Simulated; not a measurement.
C3H9OSi, charge +1, singlet, geometry from GFN2-xTB (a state made from the parent by changing its charge). Base run: SVWN5/aug-cc-pVDZ.

The program was given this input:
Input:
```yaml
crystal:
  periodic: [false, false, false]
  atoms:
    - {symbol: C, position_ang: [2.19090176, -0.87142099, 0.22398018]}
    - {symbol: O, position_ang: [1.08955479, 0.01458566, 0.21356373]}
    - {symbol: Si, position_ang: [-0.45273702, 0.16136378, -0.04972448]}
    - {symbol: C, position_ang: [-0.92834794, 1.93863892, 0.29234479]}
    - {symbol: C, position_ang: [-1.51413006, -1.28016632, -0.61479733]}
    - {symbol: H, position_ang: [2.20341066, -1.48596167, -0.67462738]}
    - {symbol: H, position_ang: [2.13813902, -1.50946644, 1.10565763]}
    - {symbol: H, position_ang: [3.09467653, -0.26486022, 0.26786336]}
    - {symbol: H, position_ang: [-1.37996895, 2.40672912, -0.58092587]}
    - {symbol: H, position_ang: [-1.65873895, 2.00819984, 1.09705599]}
    - {symbol: H, position_ang: [-0.05426394, 2.52734936, 0.57817808]}
    - {symbol: H, position_ang: [-1.41579209, -2.13699941, 0.05622657]}
    - {symbol: H, position_ang: [-1.22447893, -1.62162649, -1.61135523]}
    - {symbol: H, position_ang: [-2.57164617, -1.02145209, -0.65960617]}
basis:
  gaussian:
    orbitals: aug-cc-pVDZ
hamiltonian:
  xc: {name: SVWN5}
total_charge: 1
```

Each row names what was changed in the base input (with any setting that the change needs).

```csv
change,ΔE vs base (mEh)
base,0.000
"point_charge = charge:1.0 position_ang:1.5966, 3.0832, 4.9874",79.670
"final_grid = 6, 12, 29",0.002
accuracy = high,0.003
"final_grid = 4, 8, 17",-0.014
nuclear_model = gaussian,0.196
"final_grid = 14, 28, 59",0.000
lower_state_search = full,0.000
lower_state_search = off,0.000
"final_grid = 10, 20, 41",0.000
fitting.mean_field = cc-pVTZ-JKFIT,-0.083
```
